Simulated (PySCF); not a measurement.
A GIAO shielding run with PySCF 2.14 (density fitting, non-relativistic, gas phase) on `ClC[SiH2]C1=C[C@@H]1C(Cl)(Cl)Cl`, C5H6Cl4Si:

```
$ OMP_NUM_THREADS=1 python probes_run.py task.json out

{"job": {"kind": "nmr", "xc": "PBE0", "basis": "pcSseg-1"}, "charge": 0, "multiplicity": 1}
Cl    -2.134279     0.154467     1.880726
C     -2.697609    -0.003394     0.189587
Si    -1.305384    -0.815194    -0.844067
C      0.156790     0.325021    -0.677868
C      1.052078     1.185586    -1.082559
C      1.214874     0.737095     0.325755
C      2.293180    -0.241994     0.700616
Cl     1.783865    -1.199587     2.115478
Cl     3.798922     0.614746     1.128425
Cl     2.646445    -1.359718    -0.630896
H     -3.605233    -0.600941     0.216708
H     -2.954412     0.997962    -0.148488
H     -0.971884    -2.113114    -0.264859
H     -1.722783    -0.874462    -2.246264
H      1.474506     1.811164    -1.828784
H      0.963324     1.391307     1.155080
```

Hardware: 1 thread of an Arm Neoverse N1, shared host. The job also computes population analyses, field gradients, ring-centre shieldings.

(1) How large is the calculation?

(2) How long does it take, and how much memory does it need?

Answers

(1) 118 electrons, 235 basis functions and 1336 auxiliary functions.

(2) 95 s of wall time, with 14 SCF cycles and 5 response iterations; peak memory 1.1 GiB. Times on a shared host scatter by some tens of per cent.
